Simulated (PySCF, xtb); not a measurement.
1,1-difluoro-2-methylprop-1-ene (C4H6F2), SMILES C(=C(F)F)(C)C.

xtb with GFN2-xTB at its own geometry gives an orbital gap of 5.11 eV and a dipole moment of 3.29 D.

Geometry optimised at PBE0-D3(BJ)/def2-SVP.

### Question
What does PySCF with PBE/def2-TZVP give? (The exact figures need the calculation; the answer reports its results.)

### Answer
gap 5.51 eV (levels -5.57 and -0.06 eV), dipole 1.49 D.
